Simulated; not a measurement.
## Ge29H30(CH3)6 nanodot, groups spread as far apart as possible (charge 0, multiplicity 1)

All values below come from PBE-D3(BJ)/def2-SVP.

- HOMO: -5.66 eV
- dipole moment: 1.23 D
- LUMO: -1.84 eV
- HOMO–LUMO gap: 3.82 eV
- total energy: -1645591.32 eV

Bonds (Å): Ge1–Ge2 2.458, Ge1–Ge3 2.458, Ge1–Ge4 2.457, Ge1–Ge5 2.457, Ge2–Ge6 2.464, Ge2–Ge8 2.464, Ge2–Ge11 2.462, Ge3–Ge7 2.464, Ge3–Ge9 2.464, Ge3–Ge12 2.462, Ge4–Ge10 2.460, Ge4–Ge14 2.462, Ge4–Ge15 2.461, Ge5–Ge13 2.460, Ge5–Ge16 2.462, Ge5–Ge17 2.462, Ge6–Ge18 2.456, Ge6–Ge20 2.456, Ge6–C60 1.989, Ge7–Ge18 2.456, Ge7–Ge21 2.456, Ge7–C76 1.989, Ge8–Ge19 2.456, Ge8–Ge22 2.456, Ge8–C80 1.989, Ge9–Ge19 2.456, Ge9–Ge23 2.456, Ge9–C68 1.989, Ge10–Ge20 2.452, Ge10–Ge21 2.451, Ge10–H30 1.564, Ge11–Ge24 2.454, Ge11–Ge25 2.454, Ge11–H31 1.565, Ge12–Ge26 2.454, Ge12–Ge27 2.454, Ge12–H32 1.565, Ge13–Ge22 2.451, Ge13–Ge23 2.452, Ge13–H33 1.564, Ge14–Ge24 2.456, Ge14–Ge28 2.455, Ge14–C72 1.987, Ge15–Ge26 2.454, Ge15–Ge29 2.454, Ge15–H34 1.564, Ge16–Ge25 2.454, Ge16–Ge28 2.454, Ge16–H35 1.564, Ge17–Ge27 2.456, Ge17–Ge29 2.455, Ge17–C64 1.987, Ge18–H36 1.563, Ge18–H37 1.557, Ge19–H38 1.557, Ge19–H39 1.563, Ge20–H40 1.562, Ge20–H41 1.555, Ge21–H42 1.562, Ge21–H43 1.555, Ge22–H44 1.562, Ge22–H45 1.555, Ge23–H46 1.562, Ge23–H47 1.555, Ge24–H48 1.555, Ge24–H49 1.562, Ge25–H50 1.553, Ge25–H51 1.561, Ge26–H52 1.553, Ge26–H53 1.560, Ge27–H54 1.555, Ge27–H55 1.562, Ge28–H56 1.562, Ge28–H57 1.555, Ge29–H58 1.555, Ge29–H59 1.562, C60–H61 1.107, C60–H62 1.107, C60–H63 1.108, C64–H65 1.107, C64–H66 1.107, C64–H67 1.107, C68–H69 1.107, C68–H70 1.108, C68–H71 1.107, C72–H73 1.107, C72–H74 1.107, C72–H75 1.107, C76–H77 1.108, C76–H78 1.108, C76–H79 1.107, C80–H81 1.107, C80–H82 1.107, C80–H83 1.108. Bond angles (°): Ge2–Ge1–Ge3 109.0, Ge2–Ge1–Ge4 109.6, Ge2–Ge1–Ge5 110.0, Ge3–Ge1–Ge4 110.0, Ge3–Ge1–Ge5 109.6, Ge4–Ge1–Ge5 108.7, Ge1–Ge2–Ge6 109.9, Ge1–Ge2–Ge8 109.9, Ge1–Ge2–Ge11 108.7, Ge6–Ge2–Ge8 110.0, Ge6–Ge2–Ge11 109.1, Ge8–Ge2–Ge11 109.2, Ge1–Ge3–Ge7 109.9, Ge1–Ge3–Ge9 109.8, Ge1–Ge3–Ge12 108.7, Ge7–Ge3–Ge9 110.1, Ge7–Ge3–Ge12 109.2, Ge9–Ge3–Ge12 109.1, Ge1–Ge4–Ge10 109.2, Ge1–Ge4–Ge14 110.7, Ge1–Ge4–Ge15 109.1, Ge10–Ge4–Ge14 109.1, Ge10–Ge4–Ge15 109.3, Ge14–Ge4–Ge15 109.4, Ge1–Ge5–Ge13 109.2, Ge1–Ge5–Ge16 109.2, Ge1–Ge5–Ge17 110.7, Ge13–Ge5–Ge16 109.3, Ge13–Ge5–Ge17 109.1, Ge16–Ge5–Ge17 109.4, Ge2–Ge6–Ge18 111.2, Ge2–Ge6–Ge20 111.8, Ge2–Ge6–C60 109.7, Ge18–Ge6–Ge20 103.3, Ge18–Ge6–C60 111.0, Ge20–Ge6–C60 109.8, Ge3–Ge7–Ge18 111.1, Ge3–Ge7–Ge21 112.0, Ge3–Ge7–C76 109.7, Ge18–Ge7–Ge21 103.2, Ge18–Ge7–C76 111.0, Ge21–Ge7–C76 109.7, Ge2–Ge8–Ge19 111.2, Ge2–Ge8–Ge22 112.0, Ge2–Ge8–C80 109.7, Ge19–Ge8–Ge22 103.1, Ge19–Ge8–C80 111.0, Ge22–Ge8–C80 109.8, Ge3–Ge9–Ge19 111.4, Ge3–Ge9–Ge23 111.8, Ge3–Ge9–C68 109.7, Ge19–Ge9–Ge23 103.1, Ge19–Ge9–C68 110.9, Ge23–Ge9–C68 109.8, Ge4–Ge10–Ge20 112.0, Ge4–Ge10–Ge21 112.5, Ge4–Ge10–H30 109.0, Ge20–Ge10–Ge21 103.5, Ge20–Ge10–H30 109.8, Ge21–Ge10–H30 110.0, Ge2–Ge11–Ge24 112.9, Ge2–Ge11–Ge25 112.7, Ge2–Ge11–H31 109.0, Ge24–Ge11–Ge25 103.4, Ge24–Ge11–H31 109.4, Ge25–Ge11–H31 109.2, Ge3–Ge12–Ge26 112.6, Ge3–Ge12–Ge27 112.9, Ge3–Ge12–H32 109.0, Ge26–Ge12–Ge27 103.5, Ge26–Ge12–H32 109.2, Ge27–Ge12–H32 109.5, Ge5–Ge13–Ge22 112.5, Ge5–Ge13–Ge23 111.9, Ge5–Ge13–H33 109.0, Ge22–Ge13–Ge23 103.7, Ge22–Ge13–H33 109.9, Ge23–Ge13–H33 109.8, Ge4–Ge14–Ge24 111.5, Ge4–Ge14–Ge28 111.5, Ge4–Ge14–C72 108.5, Ge24–Ge14–Ge28 103.1, Ge24–Ge14–C72 111.1, Ge28–Ge14–C72 111.2, Ge4–Ge15–Ge26 112.5, Ge4–Ge15–Ge29 112.4, Ge4–Ge15–H34 108.8, Ge26–Ge15–Ge29 103.8, Ge26–Ge15–H34 109.5, Ge29–Ge15–H34 109.6, Ge5–Ge16–Ge25 112.5, Ge5–Ge16–Ge28 112.5, Ge5–Ge16–H35 108.8, Ge25–Ge16–Ge28 103.7, Ge25–Ge16–H35 109.5, Ge28–Ge16–H35 109.6, Ge5–Ge17–Ge27 111.6, Ge5–Ge17–Ge29 111.4, Ge5–Ge17–C64 108.6, Ge27–Ge17–Ge29 103.0, Ge27–Ge17–C64 111.0, Ge29–Ge17–C64 111.2, Ge6–Ge18–Ge7 110.9, Ge6–Ge18–H36 107.5, Ge6–Ge18–H37 111.9, Ge7–Ge18–H36 107.5, Ge7–Ge18–H37 111.9, H36–Ge18–H37 106.8, Ge8–Ge19–Ge9 111.0, Ge8–Ge19–H38 112.0, Ge8–Ge19–H39 107.4, Ge9–Ge19–H38 112.0, Ge9–Ge19–H39 107.4, H38–Ge19–H39 106.8, Ge6–Ge20–Ge10 110.2, Ge6–Ge20–H40 107.3, Ge6–Ge20–H41 112.2, Ge10–Ge20–H40 107.4, Ge10–Ge20–H41 112.3, H40–Ge20–H41 107.2, Ge7–Ge21–Ge10 110.2, Ge7–Ge21–H42 107.2, Ge7–Ge21–H43 112.3, Ge10–Ge21–H42 107.4, Ge10–Ge21–H43 112.3, H42–Ge21–H43 107.2, Ge8–Ge22–Ge13 110.1, Ge8–Ge22–H44 107.3, Ge8–Ge22–H45 112.3, Ge13–Ge22–H44 107.4, Ge13–Ge22–H45 112.2, H44–Ge22–H45 107.2, Ge9–Ge23–Ge13 110.2, Ge9–Ge23–H46 107.3, Ge9–Ge23–H47 112.3, Ge13–Ge23–H46 107.4, Ge13–Ge23–H47 112.1, H46–Ge23–H47 107.2, Ge11–Ge24–Ge14 110.0, Ge11–Ge24–H48 112.2, Ge11–Ge24–H49 107.2, Ge14–Ge24–H48 112.4, Ge14–Ge24–H49 107.5, H48–Ge24–H49 107.2, Ge11–Ge25–Ge16 108.9, Ge11–Ge25–H50 112.5, Ge11–Ge25–H51 107.6, Ge16–Ge25–H50 112.4, Ge16–Ge25–H51 107.6, H50–Ge25–H51 107.7, Ge12–Ge26–Ge15 108.9, Ge12–Ge26–H52 112.4, Ge12–Ge26–H53 107.6, Ge15–Ge26–H52 112.3, Ge15–Ge26–H53 107.6, H52–Ge26–H53 107.7, Ge12–Ge27–Ge17 110.0, Ge12–Ge27–H54 112.2, Ge12–Ge27–H55 107.2, Ge17–Ge27–H54 112.4, Ge17–Ge27–H55 107.5, H54–Ge27–H55 107.2, Ge14–Ge28–Ge16 109.8, Ge14–Ge28–H56 107.7, Ge14–Ge28–H57 112.4, Ge16–Ge28–H56 107.3, Ge16–Ge28–H57 112.1, H56–Ge28–H57 107.3, Ge15–Ge29–Ge17 109.8, Ge15–Ge29–H58 112.0, Ge15–Ge29–H59 107.4, Ge17–Ge29–H58 112.4, Ge17–Ge29–H59 107.7, H58–Ge29–H59 107.3, Ge6–C60–H61 109.8, Ge6–C60–H62 110.1, Ge6–C60–H63 109.7, H61–C60–H62 109.0, H61–C60–H63 109.2, H62–C60–H63 109.1, Ge17–C64–H65 109.6, Ge17–C64–H66 109.6, Ge17–C64–H67 110.2, H65–C64–H66 109.0, H65–C64–H67 109.2, H66–C64–H67 109.3, Ge9–C68–H69 110.0, Ge9–C68–H70 109.7, Ge9–C68–H71 109.8, H69–C68–H70 109.1, H69–C68–H71 109.0, H70–C68–H71 109.2, Ge14–C72–H73 109.6, Ge14–C72–H74 110.2, Ge14–C72–H75 109.6, H73–C72–H74 109.3, H73–C72–H75 109.0, H74–C72–H75 109.2, Ge7–C76–H77 109.8, Ge7–C76–H78 109.6, Ge7–C76–H79 110.0, H77–C76–H78 109.2, H77–C76–H79 109.1, H78–C76–H79 109.1, Ge8–C80–H81 110.0, Ge8–C80–H82 109.8, Ge8–C80–H83 109.7, H81–C80–H82 109.0, H81–C80–H83 109.1, H82–C80–H83 109.2.
